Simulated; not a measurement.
Gas-phase electronic energies from the program, PBE0-D4/def2-TZVP geometries. CCSD(T)/CBS adds triple-zeta CCSD(T) − MP2 to the extrapolated MP2 energy (def2 sets, frozen cores). This one scheme is used for every species. Functionals use def2-TZVPP. B3LYP here is the variant with VWN-RPA as its local correlation; programs differ in this. One conformer a species, not always the lowest.

Reaction (formal exchange of groups at the Si–Al bond): `F[SiH2][AlH][Cl]` + `BC[SiH3]` → `BC([SiH3])[SiH2]F` + `[AlH2][Cl]`

```
        level  ΔE (kJ/mol)
       PBE-D4        -18.6
       B97M-V        -36.8
     B3LYP-D4        -26.6
HF/def2-TZVPP        -26.5
```

What does CCSD(T)/CBS give? (An estimate is asked.)

The program gave: -34.1 kJ/mol. The listed levels differ from it by 15.5, -2.7, 7.5, 7.6 kJ/mol.

Largest T1 diagnostic among the species: 0.012.

From BLYP to BHLYP (50 % exact exchange), in def2-TZVPP and without D4, ΔE moves by −13.5 kJ/mol. In def2-TZVPP, CCSD(T) changes the Hartree–Fock value by −7.4 kJ/mol (the triples alone add −1.6 kJ/mol) and MP2 changes it by −16.8 kJ/mol. Leaving LDA and LC-ωPBE aside and taking each functional with its dispersion term where it has one, the values, not all of them listed here, spread over 21.2 kJ/mol, from ωB97M-V to PBE-D4. LDA lies −13.2 kJ/mol from PBE without D4.

CCSD(T)/CBS has its own doubt, a few kJ/mol and more with outer-core shells, so smaller differences from it don't rank the levels.

Wall-clock times of runs on species here (4 to 13 atoms): PBE-D4/def2-TZVPP single point (4 runs), 0.5 to 3.7 s each; B3LYP-D4/def2-TZVPP single point (4 runs), 0.65 to 7.5 s each; wB97M-V/def2-TZVPP single point (4 runs), 1.8 to 16 s each; PBE0-D4/def2-TZVP vibrational analysis (4 runs), 2.9 s to 2.9 min each. They ran on 2 to 4 threads of Arm Neoverse V1 or Intel Xeon 6975P-C (where recorded). Some hosts were shared, so the times are rough. The program was a development build.
